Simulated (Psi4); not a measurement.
Psi4 was given this input:
```
memory 2 GB

molecule mol {
0 1
C    -2.371308   -0.367523    0.035975
C    -0.932218   -0.689502    0.262734
C     0.065572    0.118473   -0.050396
F    -0.126483    1.322697   -0.610324
Cl    1.733799   -0.220035    0.196624
H    -2.818839   -1.116415   -0.615663
H    -2.485507    0.612579   -0.417405
H    -2.907625   -0.387029    0.983466
H    -0.696542   -1.641487    0.710033
}

set {
  basis cc-pvdz
  reference rks
}

energy('pbe')
print_variables()
```

What dipole moment does PBE/cc-pVDZ (Psi4) give?

1.52 D

Estimate the nuclear repulsion energy that PBE/cc-pVDZ returns for this input.

213.3652 Eh

Estimate the total energy that PBE/cc-pVDZ returns for this input.

-676.3162 Eh

Estimate the number of basis functions that PBE/cc-pVDZ returns for this input.

94
